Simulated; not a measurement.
Values are calculated unless marked as measured or tabulated.
Isoelectronic series with 55 electrons, each ion in its NIST ground configuration. Code: a radial shooting solver on a logarithmic mesh with Libxc functionals. Model: scalar-relativistic Kohn-Sham, BLYP, spin-polarised, spherical densities, point nucleus; open shells are filled with parallel spins first (spin-orbit coupling, left out, can overturn this in heavy ions). Total energies (hartree) and orbital eigenvalues (eV) (* marks an orbital that is empty in some or all of the ions):

| ion | configuration | E (hartree) | 5p down* | 5p up* |
|---|---|---|---|---|
| Cs | [Xe] 6s1 | -7787.6318 | -13.1929 | -13.2423 |
| La2+ | [Xe] 5d1 | -8493.4040 | -34.4555 | -34.9138 |
| Pr4+ | [Xe] 4f1 | -9235.2788 | -60.9250 | -61.2757 |
| Pm6+ | [Kr] 4d10 4f3 5s2 5p4 | -10012.8300 | -90.1055 | -93.2692 |
| Eu8+ | [Kr] 4d10 4f5 5s2 5p2 | -10828.0835 | -123.6692 | -128.1260 |
| Tb10+ | [Kr] 4d10 4f6 5s2 5p1 | -11681.6140 | -164.5905 | -168.7544 |
| Ho12+ | [Kr] 4d10 4f7 5s2 | -12573.9012 | -209.9166 | -213.3991 |
| Tm14+ | [Kr] 4d10 4f9 | -13503.4500 | -257.1863 | -260.0646 |
| Lu16+ | [Kr] 4d10 4f9 | -14474.2265 | -314.2782 | -317.2278 |
| Ta18+ | [Kr] 4d10 4f9 | -15484.9024 | -376.3819 | -379.4161 |
| Re20+ | [Kr] 4d10 4f9 | -16536.1863 | -443.4449 | -446.5746 |
| Ir22+ | [Kr] 4d10 4f9 | -17628.8519 | -515.4385 | -518.6725 |
| Au24+ | [Kr] 4d10 4f9 | -18763.7411 | -592.3501 | -595.6956 |
| Tl26+ | [Kr] 4d10 4f9 | -19941.7696 | -674.1787 | -677.6414 |
| Bi28+ | [Kr] 4d10 4f9 | -21163.9332 | -760.9318 | -764.5165 |
| At30+ | [Kr] 4d10 4f9 | -22431.3164 | -852.6235 | -856.3343 |
| Fr32+ | [Kr] 4d10 4f9 | -23745.1022 | -949.2736 | -953.1140 |
| Ac34+ | [Kr] 4d10 4f9 | -25106.5844 | -1050.906 | -1054.879 |
| Pa36+ | [Kr] 4d10 4f9 | -26517.1822 | -1157.550 | -1161.658 |
| Np38+ | [Kr] 4d10 4f9 | -27978.4575 | -1269.235 | -1273.483 |
| Am40+ | [Kr] 4d10 4f9 | -29492.1360 | -1385.999 | -1390.387 |
| Bk42+ | [Kr] 4d10 4f9 | -31060.1335 | -1507.877 | -1512.409 |
| Es44+ | [Kr] 4d10 4f9 | -32684.5865 | -1634.911 | -1639.590 |
| Md46+ | [Kr] 4d10 4f9 | -34367.8923 | -1767.145 | -1771.972 |

Timing: 24 timed runs behind this took 0.25 to 0.3 s of wall time each (median 0.27 s), on one thread (processor not recorded).
